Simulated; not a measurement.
Program: an electronic-structure code. Geometries: PBE0-D4/def2-TZVP. ΔE: electronic, gas phase. CCSD(T)/CBS adds triple-zeta CCSD(T) − MP2 to the extrapolated MP2 energy (def2 sets, frozen cores). This one scheme is used for every species. Functionals use def2-TZVPP. One conformer a species, not always the lowest.

Reaction (redistribution): `C[SiH2]C(F)BF` + `FBF` → `FBBF` + `C[SiH2]C(F)F`

`C[SiH2]C(F)BF`:

Cartesian coordinates in Å:
```
C 1.488 1.078 0.292
Si -0.190 0.914 -0.509
C -0.702 -0.932 -0.606
F -1.815 -1.029 -1.448
B -0.983 -1.523 0.801
F 0.034 -1.641 1.647
H 1.483 0.669 1.304
H 2.251 0.551 -0.285
H 1.777 2.130 0.351
H -0.187 1.422 -1.905
H -1.223 1.652 0.266
H 0.140 -1.451 -1.088
H -2.073 -1.840 1.180
```

`FBF`:

Cartesian coordinates in Å:
```
F -1.269 -0.127 -0.211
B 0.021 0.027 -0.021
F 0.608 -0.731 0.876
H 0.641 0.831 -0.644
```

`FBBF`:

```xyz
6

F    -1.738   -0.721   -0.261
B    -0.418   -0.735   -0.136
B     0.447    0.723    0.104
F     0.762    1.124    1.328
H     0.107   -1.815   -0.241
H     0.839    1.424   -0.795
```

`C[SiH2]C(F)F`:

Z-matrix (Å, degrees):
```
C
Si 1 1.865
H 1 1.093 2 111.2
H 1 1.092 2 110.7 3 -120.0
H 1 1.092 2 110.4 3 120.2
C 2 1.921 1 109.0 3 -61.3
H 2 1.487 1 111.7 3 56.5
H 2 1.484 1 112.2 3 -179.6
F 6 1.366 2 110.8 1 -175.9
F 6 1.370 2 109.9 1 -57.6
H 6 1.098 2 114.7 1 62.8
```

Problem. Is it downhill or uphill in electronic energy at CCSD(T)/CBS, and by how much? (Estimate.)

Solution. The program gave: Uphill: ΔE = +275.9 kJ/mol.

Problem. What do these levels give: r2SCAN-D4, PBE0-D4, ωB97M-V, B2PLYP, HF/def2-TZVPP, SCS-MP2/def2-QZVPP? (Estimate.)

Solution. The calculation gave: r2SCAN-D4 276.5, PBE0-D4 269.8, ωB97M-V 275.1, B2PLYP 273.3, HF/def2-TZVPP 268.1, SCS-MP2/def2-QZVPP 278.4 kJ/mol.

Largest T1 diagnostic among the species: 0.014.

In def2-TZVPP, CCSD(T) changes the Hartree–Fock value by +7.6 kJ/mol (the triples alone add +0.9 kJ/mol) and MP2 changes it by +19.7 kJ/mol. The D4 term adds +5.3 kJ/mol with B3LYP and +3.0 kJ/mol with PBE0; it sums over pairs of atoms, weighted by their polarisabilities, and B3LYP, whose exchange is more repulsive, gets the larger term. From PBE to PBE0 (25 % exact exchange), in def2-TZVPP and without D4, ΔE moves by +6.8 kJ/mol.

B3LYP here is the variant with VWN-RPA as its local correlation; programs differ in this.

Wall times of runs on species here (4 to 13 atoms): PBE0-D4/def2-TZVPP single point (4 runs), 0.6 to 6.5 s each on 2 to 4 threads, plus one NVIDIA H100 GPU for one of the runs; wB97M-V/def2-TZVPP single point (4 runs), 2.9 to 11 s each on 2 to 4 threads, plus one NVIDIA H100 GPU for one of the runs; MP2/def2-QZVPP single point (3 runs), 7 to 16 s each on 2 to 4 threads, plus one NVIDIA H100 GPU for one of the runs; CCSD(T)/def2-QZVPP single point, 46 s on 2 threads. They ran on various AMD EPYC, Arm Neoverse and Intel Xeon processors (where recorded). Some hosts and some GPUs were shared, and the program was a development build.
